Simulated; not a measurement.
The aim was a calculation of C$_{3}$H$_{8}$Si, charge -1, doublet, at a GFN2-xTB geometry (a state made from the parent by changing its charge; the spin is typed, not shown lowest) (a gas-phase anion, which may not be bound at this level) with HF/6-31G*.

Here is a job for the program.
Input:
```yaml
crystal:
  periodic: [false, false, false]
  atoms:
    - {symbol: C, position_ang: [0.87358950, 0.23056578, 1.03905851]}
    - {symbol: C, position_ang: [1.00653027, -0.63700799, -0.20517026]}
    - {symbol: Si, position_ang: [-0.79415104, -0.26922189, -0.78421052]}
    - {symbol: C, position_ang: [-0.32092081, 1.09362873, 0.64932921]}
    - {symbol: H, position_ang: [1.78597706, 0.79240566, 1.30870886]}
    - {symbol: H, position_ang: [0.61716901, -0.39661291, 1.90276145]}
    - {symbol: H, position_ang: [1.77312593, -0.24608686, -0.88426003]}
    - {symbol: H, position_ang: [1.29036866, -1.67518887, 0.01645795]}
    - {symbol: H, position_ang: [-1.85756528, -0.97356403, -0.00238474]}
    - {symbol: H, position_ang: [-0.87099019, -1.22873330, -2.01722684]}
    - {symbol: H, position_ang: [0.01757697, 2.06345240, 0.26107420]}
    - {symbol: H, position_ang: [-0.99274117, 1.31031528, 1.49451183]}
basis:
  gaussian:
    orbitals: 6-31G*
hamiltonian:
  xc: hf
total_charge: -1
```

The log (banner, timings and long lists left out):

```
Functional definition: HF
853 factors; integrals over basis functions are off by at most 9.2e-4 eV
mean field evaluation 1: about -11074.5332 eV, gradient 2.1e1 eV
mean field evaluation 2: about -11074.6114 eV, gradient 2.1e1 eV
mean field evaluation 4: about -11076.5528 eV, gradient 2.8e0 eV
mean field evaluation 8: about -11076.5843 eV, gradient 1.8e-1 eV
mean field -11076.58480055 eV, -407.0569834413 hartree, gradient 7.1e-5 eV, S^2 0.750000; 0 other end points of the search recorded, 0 dependent functions left out
reference -11076.58480055 eV, -407.0569834413 hartree; 21, 20 occupied and 59, 60 virtual orbitals, 853 factors
Total energy: -11076.58480055 eV, -407.0569834413 hartree
```

Question: Why isn't this the intended calculation, and what should change?

Answer: The magnetization block was left out for an open shell. The run ends without an error, but with the result of another method (restricted open-shell): -407.05698 Eh against -407.05928 Eh for the correct input (1.44 kcal/mol). Signs: <S^2> 0.75 in place of 0.76. Mend: spin_polarized with the unpaired electrons.
```diff
 total_charge: -1
+magnetization: {spin_polarized: true, initial_magnetization: 1}
```
